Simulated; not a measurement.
Values are calculated unless marked as measured or tabulated.
All-electron atom: Bk2+ in [Rn] 5f9.

Level of theory: scalar-relativistic Kohn-Sham, SCAN, spin-polarised, spherical densities, finite nucleus; open shells are filled with parallel spins first (spin-orbit coupling, left out, can overturn this in heavy ions); meta-GGA in the generalised Kohn-Sham scheme; Fermi nuclear charge, rms radius 5.82 fm (estimated from 0.836 A^(1/3) + 0.57 fm) (a radial shooting solver on a logarithmic mesh with Libxc functionals).

Energy parts (hartree):
total: -32052.3195
kinetic: 38549.7164
electron-nucleus: -81875.5518
Hartree: 11794.7030
exchange-correlation: -521.1870

Orbitals (lengths in bohr, moments of r in powers of bohr; r(90%) holds 90 % of the orbital's charge):
1s up: occ. 1; eigenvalue (hartree) -4858.627; r(90%) 0.0235; <r^2> 0.0002247; <1/r> 135.3
1s down: occ. 1; eigenvalue (hartree) -4858.627; r(90%) 0.0235; <r^2> 0.0002247; <1/r> 135.3
2s up: occ. 1; eigenvalue (hartree) -929.1923; r(90%) 0.0827; <r^2> 0.003330; <1/r> 31.96
2s down: occ. 1; eigenvalue (hartree) -929.1907; r(90%) 0.0827; <r^2> 0.003330; <1/r> 31.96
2p up: occ. 3; eigenvalue (hartree) -757.0163; r(90%) 0.0819; <r^2> 0.003068; <1/r> 25.86
2p down: occ. 3; eigenvalue (hartree) -757.0149; r(90%) 0.0819; <r^2> 0.003068; <1/r> 25.86
3s up: occ. 1; eigenvalue (hartree) -239.5529; r(90%) 0.201; <r^2> 0.02133; <1/r> 11.72
3s down: occ. 1; eigenvalue (hartree) -239.5334; r(90%) 0.201; <r^2> 0.02133; <1/r> 11.72
3p up: occ. 3; eigenvalue (hartree) -192.1835; r(90%) 0.212; <r^2> 0.02339; <1/r> 10.03
3p down: occ. 3; eigenvalue (hartree) -192.1610; r(90%) 0.212; <r^2> 0.02339; <1/r> 10.03
3d up: occ. 5; eigenvalue (hartree) -154.2119; r(90%) 0.200; <r^2> 0.01960; <1/r> 9.232
3d down: occ. 5; eigenvalue (hartree) -154.1916; r(90%) 0.200; <r^2> 0.01960; <1/r> 9.233
4s up: occ. 1; eigenvalue (hartree) -63.57609; r(90%) 0.420; <r^2> 0.09729; <1/r> 5.127
4s down: occ. 1; eigenvalue (hartree) -63.55986; r(90%) 0.420; <r^2> 0.09730; <1/r> 5.126
4p up: occ. 3; eigenvalue (hartree) -48.08639; r(90%) 0.459; <r^2> 0.1151; <1/r> 4.453
4p down: occ. 3; eigenvalue (hartree) -48.07209; r(90%) 0.459; <r^2> 0.1151; <1/r> 4.453
4d up: occ. 5; eigenvalue (hartree) -33.56659; r(90%) 0.487; <r^2> 0.1250; <1/r> 4.018
4d down: occ. 5; eigenvalue (hartree) -33.54904; r(90%) 0.487; <r^2> 0.1249; <1/r> 4.018
4f up: occ. 7; eigenvalue (hartree) -18.65799; r(90%) 0.495; <r^2> 0.1204; <1/r> 3.676
4f down: occ. 7; eigenvalue (hartree) -18.62987; r(90%) 0.495; <r^2> 0.1203; <1/r> 3.676
5s up: occ. 1; eigenvalue (hartree) -14.85096; r(90%) 0.848; <r^2> 0.4055; <1/r> 2.342
5s down: occ. 1; eigenvalue (hartree) -14.77413; r(90%) 0.847; <r^2> 0.4045; <1/r> 2.347
5p up: occ. 3; eigenvalue (hartree) -9.96730; r(90%) 0.964; <r^2> 0.5177; <1/r> 2.009
5p down: occ. 3; eigenvalue (hartree) -9.87031; r(90%) 0.964; <r^2> 0.5174; <1/r> 2.013
5d up: occ. 5; eigenvalue (hartree) -5.08167; r(90%) 1.14; <r^2> 0.7047; <1/r> 1.686
5d down: occ. 5; eigenvalue (hartree) -4.97078; r(90%) 1.15; <r^2> 0.7075; <1/r> 1.686
5f up: occ. 7; eigenvalue (hartree) -0.68749; r(90%) 1.95; <r^2> 1.797; <1/r> 1.110
5f down: occ. 2; eigenvalue (hartree) -0.57718; r(90%) 2.04; <r^2> 1.941; <1/r> 1.090
6s up: occ. 1; eigenvalue (hartree) -2.53699; r(90%) 1.90; <r^2> 1.995; <1/r> 0.9884
6s down: occ. 1; eigenvalue (hartree) -2.49262; r(90%) 1.91; <r^2> 2.013; <1/r> 0.9842
6p up: occ. 3; eigenvalue (hartree) -1.42441; r(90%) 2.42; <r^2> 3.145; <1/r> 0.7664
6p down: occ. 3; eigenvalue (hartree) -1.37456; r(90%) 2.44; <r^2> 3.188; <1/r> 0.7641

The highest occupied level is 5f down at -15.706 eV. Summed over all electrons, <r^2> = 54.67 bohr^2, which gives a Langevin (diamagnetic) susceptibility term of -43.3 x 10^-6 cm^3/mol. The spin density at the nucleus is -46.50 e/bohr^3 (1s 0.06, 2s -4.26, 3s -20.46, 4s 19.60, 5s -64.27, 6s 22.82).

Empty levels of this run are not shown, since the potential may be unsettled where no density lies.

The run behind this needed 0.37 s (wall time) on one thread (processor not recorded).
